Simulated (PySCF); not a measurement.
Computed with PBE0-D4/def2-TZVP in PySCF.

```python
import json, numpy as np
from pyscf import gto, dft
from fastk import lowrank_exchange
atoms = """
C      1.565876    -1.196622     0.078864
Ga    -0.005619    -0.001645    -0.000052
C     -1.830541    -0.756566     0.050714
C      0.256129     1.952333    -0.130725
H      2.224661    -1.015993    -0.775625
H      1.295208    -2.253478     0.089423
H      2.153905    -0.983711     0.976934
H     -2.044639    -1.125025     1.059532
H     -2.597351    -0.024523    -0.207809
H     -1.920335    -1.613259    -0.622245
H      1.264108     2.260989     0.151624
H     -0.465242     2.492625     0.487149
H      0.088615     2.271171    -1.165148
"""
def scf(charge, spin, dm0=None):
    mol = gto.M(atom=atoms, basis='def2-tzvp', ecp={}, charge=charge, spin=spin, verbose=4, max_memory=5040)
    mf = dft.KS(mol, xc='pbe0').density_fit(auxbasis="def2-universal-jkfit")
    mf.disp = 'd4'
    mf.grids.level = 3
    mf.conv_tol = 1e-8
    mf.max_cycle = 60
    mf.kernel(dm0)
    if not mf.converged:
        mf = mf.newton().run(mf.mo_coeff, mf.mo_occ).undo_soscf()
    return mf
mf = scf(0, 0)
lowrank_exchange(mf)  # same exchange matrices as the stock routine, built faster for response steps
e, occ = np.ravel(mf.mo_energy), np.ravel(mf.mo_occ)
ev = 27.211386245988
occupied, empty = np.sort(e[occ > 0]) * ev, np.sort(e[occ == 0]) * ev
print("highest occupied levels (eV):", np.round(occupied[-6:], 3))
print("lowest empty levels (eV):", np.round(empty[:6], 3))
res = dict(converged=bool(mf.converged), energy=mf.e_tot, dispersion=float(mf.get_dispersion()) if mf.do_disp() else 0.0, nlc=bool(mf.do_nlc()), nao=mf.mol.nao, cycles=mf.cycles,
           occupied=occupied[-8:].tolist(), empty=empty[:8].tolist(), dipole=mf.dip_moment().tolist(), s2=float(mf.spin_square()[0]),
           mulliken=mf.mulliken_pop(verbose=3)[1].tolist(), meta_lowdin=mf.mulliken_meta(verbose=3)[1].tolist())
mf.grids = dft.gen_grid.Grids(mf.mol).set(level=1).build()  # coarser grid for the response steps
for singlet, n in ((True, 6), (False, 3)):
    td = mf.TDA(); td.singlet = singlet; td.nstates = n; td.conv_tol = 1e-4; td.kernel(); td.analyze(verbose=3)
    res["singlets" if singlet else "triplets"] = dict(e=(td.e * ev).tolist(), converged=np.ravel(td.converged).tolist(), f=td.oscillator_strength().tolist() if singlet else None)
json.dump(res, open("result.json", "w"))
```

Output (fastk is a local helper that only speeds up exchange builds; the second block of atomic charges is the meta-Löwdin one):

```
nuclear repulsion = 270.393149119502
number of shells = 85
number of NR pGTOs = 310
number of NR cGTOs = 195
basis = def2-tzvp
ecp = {}

******** <class 'pyscf.df.df_jk.DFRKS'> ********
method = DFRKS
initial guess = minao
damping factor = 0
level_shift factor = 0
DIIS = <class 'pyscf.scf.diis.CDIIS'>
diis_start_cycle = 1
diis_space = 8
diis_damp = 0
SCF conv_tol = 1e-08
SCF conv_tol_grad = None
SCF max_cycles = 60
direct_scf = False
XC library pyscf.dft.libxc version 7.1.2
    S. Lehtola, C. Steigemann, M. J. T. Oliveira, and M. A. L. Marques,  SoftwareX 7, 1–5 (2018)
XC functionals = pbe0
    C. Adamo and V. Barone,  J. Chem. Phys. 110, 6158 (1999)
    M. Ernzerhof and G. E. Scuseria,  J. Chem. Phys. 110, 5029 (1999)
radial grids:
    Treutler-Ahlrichs [JCP 102, 346 (1995); DOI:10.1063/1.469408] (M4) radial grids

becke partition: Becke, JCP 88, 2547 (1988); DOI:10.1063/1.454033
grids dens level: 3
symmetrized grids: False
small_rho_cutoff = 0
Initial guess from minao.
tot grids = 151536
******** <class 'pyscf.df.df.DF'> ********
auxbasis = def2-universal-jkfit
Calc dispersion correction with DFTD4.
Parameters: xc=pbe0, atm=True
init E= -2043.60632122792
  HOMO = -0.320455663619884  LUMO = -0.0543548476219762  gap/eV = 7.24097
cycle= 1 E= -2044.12265985899  delta_E= -0.516  |g|= 0.887  |ddm|=  2.5
  HOMO = -0.214437835096226  LUMO = -0.0139837103871727  gap/eV = 5.45463
cycle= 2 E= -2044.06059360912  delta_E= 0.0621  |g|= 1.15  |ddm|=  1.2
  HOMO = -0.266919100324399  LUMO = -0.0162682882035519  gap/eV = 6.82056
cycle= 3 E= -2044.23951270697  delta_E= -0.179  |g|= 0.0564  |ddm|= 0.669
  HOMO = -0.275249154664806  LUMO = -0.0196655353312281  gap/eV = 6.95478
cycle= 4 E= -2044.23990556594  delta_E= -0.000393  |g|= 0.0237  |ddm|= 0.0493
  HOMO = -0.272740669621923  LUMO = -0.0183396420711972  gap/eV = 6.92260
cycle= 5 E= -2044.24001722999  delta_E= -0.000112  |g|= 0.000497  |ddm|= 0.0178
  HOMO = -0.272743485923511  LUMO = -0.0183029247828728  gap/eV = 6.92368
cycle= 6 E= -2044.24001729586  delta_E= -6.59e-08  |g|= 0.000245  |ddm|= 0.0011
  HOMO = -0.272773884383487  LUMO = -0.0183377532086624  gap/eV = 6.92356
cycle= 7 E= -2044.2400173143  delta_E= -1.84e-08  |g|= 4.25e-05  |ddm|= 0.000261
  HOMO = -0.272767042043488  LUMO = -0.0183290885451264  gap/eV = 6.92361
cycle= 8 E= -2044.24001731467  delta_E= -3.74e-10  |g|= 6.82e-06  |ddm|= 4.77e-05
  HOMO = -0.272768240817339  LUMO = -0.0183304622276026  gap/eV = 6.92360
Extra cycle  E= -2044.24001731467  delta_E= -1.82e-12  |g|= 7.39e-06  |ddm|= 1.19e-05
converged SCF energy = -2044.24001731467
highest occupied levels (eV): [-10.994 -10.707 -10.698 -10.603  -7.424  -7.422]
lowest empty levels (eV): [-0.499  0.599  1.832  1.836  2.795  3.214]
Calc dispersion correction with DFTD4.
Parameters: xc=pbe0, atm=True
Dipole moment(X, Y, Z, Debye):  0.00229,  0.00079, -0.00033
 ** Mulliken atomic charges  **
charge of    0C =     -0.57309
charge of    1Ga =      0.46272
charge of    2C =     -0.57191
charge of    3C =     -0.57278
charge of    4H =      0.13953
charge of    5H =      0.14068
charge of    6H =      0.13812
charge of    7H =      0.13828
charge of    8H =      0.14082
charge of    9H =      0.13917
charge of   10H =      0.14073
charge of   11H =      0.14004
charge of   12H =      0.13767
 ** Mulliken atomic charges  **
charge of    0C =     -0.60034
charge of    1Ga =      0.67082
charge of    2C =     -0.60006
charge of    3C =     -0.60034
charge of    4H =      0.12729
charge of    5H =      0.12165
charge of    6H =      0.12766
charge of    7H =      0.12881
charge of    8H =      0.12215
charge of    9H =      0.12580
charge of   10H =      0.12245
charge of   11H =      0.12519
charge of   12H =      0.12891
tot grids = 45208

******** <class 'pyscf.tdscf.rks.TDA'> for <class 'pyscf.df.df_jk.DFRKS'> ********
nstates = 6 singlet
deg_eia_thresh = 1.000e-03
wfnsym = None
conv_tol = 0.0001
eigh lindep = 1e-12
eigh level_shift = 0
eigh max_cycle = 100

Excitation energies (eV)
[5.41923928 5.42252947 6.9622764  6.96681021 8.06309794 8.11490098]

** Singlet excitation energies and oscillator strengths **
Excited State   1:      5.41924 eV    228.79 nm  f=0.0000
Excited State   2:      5.42253 eV    228.65 nm  f=0.0000
Excited State   3:      6.96228 eV    178.08 nm  f=0.1739
Excited State   4:      6.96681 eV    177.96 nm  f=0.1811
Excited State   5:      8.06310 eV    153.77 nm  f=0.0000
Excited State   6:      8.11490 eV    152.79 nm  f=0.0426

******** <class 'pyscf.tdscf.rks.TDA'> for <class 'pyscf.df.df_jk.DFRKS'> ********
nstates = 3 triplet
deg_eia_thresh = 1.000e-03
wfnsym = None
conv_tol = 0.0001
eigh lindep = 1e-12
eigh level_shift = 0
eigh max_cycle = 100

Excitation energies (eV)
[5.09117599 5.09158159 6.40890239]

** Triplet excitation energies and oscillator strengths **
Excited State   1:      5.09118 eV    243.53 nm  f=0.0000
Excited State   2:      5.09158 eV    243.51 nm  f=0.0000
Excited State   3:      6.40890 eV    193.46 nm  f=0.0000
```

Cost: about 80 core-seconds (a rough figure).
